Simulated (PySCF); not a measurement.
## Spinor energies of Bh⁷⁸⁺ (bohrium, charge +78)

Start: [Ar] 3d10 4s1; 4s1/2 filled at m_j = +1/2. Calculated with PySCF 2.14 in an even-tempered Gaussian basis (15 s from 18 bohr⁻², ratio 2.8; 14 p from 23 bohr⁻², ratio 2.8; 8 d from 41 bohr⁻², ratio 2.8; 4 f from 88 bohr⁻², ratio 3): generalised Hartree-Fock with the X2C-1e Hamiltonian and a Gaussian nucleus; one run each with spin-orbit coupling (SO) switched off, then screened by Boettger's factors.

```
spinor shell  electrons  ε, spin-free (eV)  ε, screened SO (eV)  weight of nominal j (screened SO)  rms radius, screened SO (bohr)
       1s1/2          2          -175917.9            -175710.3                              1.000                          0.0118
       2s1/2          2           -39718.9             -39655.8                              1.000                          0.0482
       2p1/2          2           -32203.2             -38649.0                              1.000                          0.0396
       2p3/2          4           -32203.2             -30236.0                              1.000                          0.0513
       3s1/2          2           -14428.1             -14410.7                              1.000                           0.123
       3p1/2          2           -12357.0             -13967.6                              1.000                           0.115
       3p3/2          4           -12357.0             -11845.6                              1.000                           0.136
       3d3/2          4           -10978.9             -11213.4                              1.000                           0.116
       4s1/2          1            -7108.1              -7104.0                              1.000                           0.252
```

(1) Where does 3d5/2 lie, and what is the 3d spin-orbit splitting (screened SO)?

```
   quantity     spin-free   screened SO
E (hartree)  -35295.99572  -35539.49332
        M_J           1/2           1/2
       ⟨J²⟩         0.750         0.750
       ⟨L²⟩         0.000         0.365
       ⟨S²⟩         0.750         1.115
```

Each row is a mean over spinors that exchange with the open shell spreads, by up to 12.599 eV (1s1/2).

Breit and QED terms are absent; they matter most for the inner s and p1/2 levels.

Densities and radii are taken from the X2C orbitals without a picture-change correction, which distorts them close to the nucleus.

Without spin-orbit coupling the j labels of p, d and f shells carry no meaning; the spin-free column gives the mean over the occupied spinors of each nl shell.

Answers

(1) At -10820.8 eV, 392.59 eV above 3d3/2.
